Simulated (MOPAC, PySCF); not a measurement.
Dissociation curve of PH, singlet (an excited spin state: the ground state is a triplet). Each curve is given relative to its own lowest point between 1.21 and 1.72 Å, where full CI is lowest.

| R / Å | A | B | C | D |
|---|---|---|---|---|
| 1.00 | 411.4 | 459.1 | 197.2 | 402.2 |
| 1.07 | 251.5 | 302.3 | 115.8 | 241.2 |
| 1.14 | 143.4 | 186.0 | 60.3 | 133.3 |
| 1.21 | 73.2 | 103.1 | 25.0 | 64.3 |
| 1.26 | 40.5 | 61.2 | 10.0 | 32.9 |
| 1.30 | 22.5 | 36.6 | 3.1 | 16.3 |
| 1.36 | 6.3 | 12.5 | 0.0 | 2.7 |
| 1.39 | 2.2 | 5.4 | 1.4 | 0.0 |
| 1.44 | 0.0 | 0.0 | 7.4 | 0.4 |
| 1.50 | 3.6 | 2.5 | 19.9 | 7.3 |
| 1.56 | 12.2 | 12.8 | 37.2 | 19.4 |
| 1.64 | 29.2 | 36.0 | 65.9 | 41.3 |
| 1.72 | 50.4 | 66.7 | 99.1 | 67.3 |
| 1.86 | 92.5 | 130.9 | 162.2 | 118.0 |
| 2.03 | 146.2 | 214.9 | 239.0 | 181.9 |
| 2.19 | 195.3 | 292.4 | 306.2 | 240.7 |
| 2.44 | 265.1 | 403.1 | 397.2 | 326.6 |
| 2.74 | 335.2 | 510.4 | 484.0 | 417.6 |
| 3.01 | 385.6 | 580.2 | 541.2 | 487.6 |
| 3.42 | 442.4 | 650.3 | 593.3 | 573.8 |
| 3.96 | 490.2 | 703.5 | 636.7 | 656.5 |
| 4.67 | 523.6 | 740.7 | 670.2 | 724.8 |

Energies in kJ/mol.

Question: Which curve belongs to which method? The methods are AM1, restricted, heats of formation (MOPAC); PM6, restricted, heats of formation in MOPAC; PySCF with restricted Hartree-Fock/6-31G*, spherical d; restricted B3LYP/6-31G*, spherical d run with PySCF 2.14.0.

Answer: A is RKS-B3LYP/6-31G*; B is PM6; C is AM1; D is RHF/6-31G*.

The restricted form behind RKS-B3LYP/6-31G*, AM1, PM6, RHF/6-31G* keeps the bonding electrons paired and can't separate into open-shell fragments.
